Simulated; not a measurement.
Results of a calculation; reference values are marked as such.
All-electron atom: Md27+ in [Xe] 4f14 5d6.

Code: a radial shooting solver on a logarithmic mesh with Libxc functionals. Model: scalar-relativistic Kohn-Sham, LDA (Slater exchange, VWN5 correlation), spin-polarised, spherical densities, finite nucleus; open shells are filled with parallel spins first (spin-orbit coupling, left out, can overturn this in heavy ions); Fermi nuclear charge, rms radius 5.89 fm (estimated from 0.836 A^(1/3) + 0.57 fm).

Energy parts (eV):
part                       energy
total                  -960693.20
kinetic                1181668.57
electron-nucleus      -2424667.74
Hartree                 296279.16
exchange-correlation    -13973.18

Orbitals (lengths in bohr, moments of r in powers of bohr; r(max) is where P^2 peaks; r(90%) holds 90 % of the orbital's charge):
| orbital | occ. | eigenvalue (eV) | r(max) | <r> | r(90%) |
|---|---|---|---|---|---|
| 1s up | 1 | -146842.3 | 0.006783 | 0.01181 | 0.0221 |
| 1s down | 1 | -146842.2 | 0.006783 | 0.01181 | 0.0221 |
| 2s up | 1 | -29088.92 | 0.04157 | 0.04953 | 0.0778 |
| 2s down | 1 | -29087.56 | 0.04157 | 0.04953 | 0.0778 |
| 2p up | 3 | -23431.00 | 0.03661 | 0.04752 | 0.0779 |
| 2p down | 3 | -23429.76 | 0.03660 | 0.04752 | 0.0779 |
| 3s up | 1 | -8096.790 | 0.1185 | 0.1281 | 0.189 |
| 3s down | 1 | -8096.005 | 0.1185 | 0.1281 | 0.189 |
| 3p up | 3 | -6558.192 | 0.1237 | 0.1345 | 0.201 |
| 3p down | 3 | -6557.373 | 0.1237 | 0.1345 | 0.201 |
| 3d up | 5 | -5410.970 | 0.1016 | 0.1230 | 0.190 |
| 3d down | 5 | -5409.852 | 0.1016 | 0.1230 | 0.190 |
| 4s up | 1 | -2686.965 | 0.2622 | 0.2739 | 0.391 |
| 4s down | 1 | -2685.620 | 0.2622 | 0.2739 | 0.391 |
| 4p up | 3 | -2183.351 | 0.2847 | 0.2989 | 0.431 |
| 4p down | 3 | -2182.000 | 0.2847 | 0.2988 | 0.430 |
| 4d up | 5 | -1744.930 | 0.2866 | 0.3077 | 0.453 |
| 4d down | 5 | -1743.368 | 0.2866 | 0.3076 | 0.453 |
| 4f up | 7 | -1306.945 | 0.2434 | 0.2950 | 0.451 |
| 4f down | 7 | -1305.380 | 0.2434 | 0.2947 | 0.450 |
| 5s up | 1 | -1132.790 | 0.5241 | 0.5365 | 0.750 |
| 5s down | 1 | -1127.560 | 0.5232 | 0.5356 | 0.749 |
| 5p up | 3 | -957.7167 | 0.5806 | 0.5940 | 0.833 |
| 5p down | 3 | -951.8722 | 0.5797 | 0.5935 | 0.833 |
| 5d up | 5 | -790.5442 | 0.6284 | 0.6466 | 0.916 |
| 5d down | 1 | -784.5551 | 0.6277 | 0.6466 | 0.917 |

The highest occupied level is 5d down at -784.56 eV. The density falls to 0.001 e/bohr^3 at r = 1.52 bohr. For comparison, the ionisation energy in NIST's Atomic Spectra Database is 794 eV (theoretical). In exact Kohn-Sham theory the highest level is minus the ionisation energy, but local and semilocal functionals leave it too shallow, through self-interaction and a potential that decays too fast; potentials with the right tail come closer. The electron density at the nucleus is 1.489e+07 e/bohr^3 (large components only). Spin moment in Bohr magnetons: 4. Summed over all electrons, <r^2> = 9.456 bohr^2, which gives a Langevin (diamagnetic) susceptibility term of -7.49 x 10^-6 cm^3/mol.

Cost: the calculation behind this took 0.27 s on one thread (processor not recorded).
